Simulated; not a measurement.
Results of a calculation; reference values are marked as such.
Tl, configuration [Hg] 6p1.

Level of theory: scalar-relativistic Kohn-Sham, PBE, spin-polarised, spherical densities, point nucleus; open shells are filled with parallel spins first (spin-orbit coupling, left out, can overturn this in heavy ions) (a radial shooting solver on a logarithmic mesh with Libxc functionals).

Energy parts (eV):
part                       energy
total                  -550920.40
kinetic                 620750.48
electron-nucleus      -1374191.51
Hartree                 212815.13
exchange-correlation    -10294.51

Orbitals (lengths in bohr, moments of r in powers of bohr; r(max) is where P^2 peaks):
| orbital | occ. | eigenvalue (eV) | <r> | <r^2> | r(max) | <r^4> |
|---|---|---|---|---|---|---|
| 1s up | 1 | -85638.73 | 0.01631 | 0.0003685 | 0.01003 | 3.751e-07 |
| 1s down | 1 | -85638.72 | 0.01631 | 0.0003685 | 0.01003 | 3.751e-07 |
| 2s down | 1 | -15247.53 | 0.06873 | 0.005602 | 0.05812 | 0.00005443 |
| 2s up | 1 | -15247.53 | 0.06873 | 0.005602 | 0.05812 | 0.00005443 |
| 2p up | 3 | -13111.42 | 0.06235 | 0.004755 | 0.04833 | 0.00004488 |
| 2p down | 3 | -13111.42 | 0.06235 | 0.004755 | 0.04833 | 0.00004488 |
| 3s up | 1 | -3639.427 | 0.1775 | 0.03606 | 0.1639 | 0.001958 |
| 3s down | 1 | -3639.424 | 0.1775 | 0.03606 | 0.1639 | 0.001958 |
| 3p up | 3 | -3024.777 | 0.1793 | 0.03727 | 0.1638 | 0.002176 |
| 3p down | 3 | -3024.774 | 0.1793 | 0.03727 | 0.1638 | 0.002176 |
| 3d up | 5 | -2388.795 | 0.1624 | 0.03088 | 0.1334 | 0.001671 |
| 3d down | 5 | -2388.793 | 0.1624 | 0.03088 | 0.1334 | 0.001671 |
| 4s up | 1 | -812.2701 | 0.3916 | 0.1730 | 0.3688 | 0.04312 |
| 4s down | 1 | -812.2659 | 0.3916 | 0.1730 | 0.3688 | 0.04312 |
| 4p up | 3 | -610.8457 | 0.4176 | 0.1981 | 0.3890 | 0.05790 |
| 4p down | 3 | -610.8410 | 0.4176 | 0.1981 | 0.3890 | 0.05790 |
| 4d up | 5 | -374.9730 | 0.4398 | 0.2233 | 0.3954 | 0.07862 |
| 4d down | 5 | -374.9676 | 0.4398 | 0.2233 | 0.3954 | 0.07862 |
| 5s up | 1 | -130.9540 | 0.8770 | 0.8622 | 0.8077 | 1.074 |
| 5s down | 1 | -130.9453 | 0.8770 | 0.8621 | 0.8077 | 1.074 |
| 4f up | 7 | -113.9762 | 0.4677 | 0.2629 | 0.3580 | 0.1373 |
| 4f down | 7 | -113.9697 | 0.4677 | 0.2629 | 0.3580 | 0.1373 |
| 5p up | 3 | -76.0500 | 1.008 | 1.147 | 0.9045 | 1.976 |
| 5p down | 3 | -76.0419 | 1.007 | 1.146 | 0.9046 | 1.972 |
| 5d up | 5 | -15.4798 | 1.394 | 2.292 | 1.115 | 9.714 |
| 5d down | 5 | -15.3884 | 1.387 | 2.261 | 1.115 | 9.368 |
| 6s up | 1 | -9.7408 | 2.488 | 7.075 | 2.081 | 81.27 |
| 6s down | 1 | -9.2500 | 2.468 | 6.959 | 2.064 | 78.64 |
| 6p up | 1 | -2.6139 | 3.814 | 17.22 | 2.925 | 556.7 |
| 6p down | 0 | -1.9758 | 3.778 | 16.87 | 2.901 | 533.9 |

The highest occupied level is 6p up at -2.614 eV. Summed over all electrons, <r^2> = 70.72 bohr^2, which gives a Langevin (diamagnetic) susceptibility term of -56 x 10^-6 cm^3/mol.

Timing: the calculation behind this took 0.3 s (wall time) on one thread (processor not recorded).
